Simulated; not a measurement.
Problem. The uranium ion U9+ is in [Hg] 6p3. All-electron calculation, non-relativistic Kohn-Sham, PBE, spin-polarised, spherical densities, point nucleus. Program: a radial shooting solver on a logarithmic mesh with Libxc functionals. Open shells are filled with parallel spins first. One electron is removed from 5d, 6p, 5p, 6s in turn, with full relaxation. Which removal costs least, and what does each cost?

Solution. 6p 132.56 eV; 6s 146.66 eV; 5d 239.13 eV; 5p 327.54 eV. The 6p electron leaves first.

Time and hardware: 5 timed runs behind this took 0.17 to 0.18 s of wall time each (median 0.17 s), on one thread (processor not recorded).
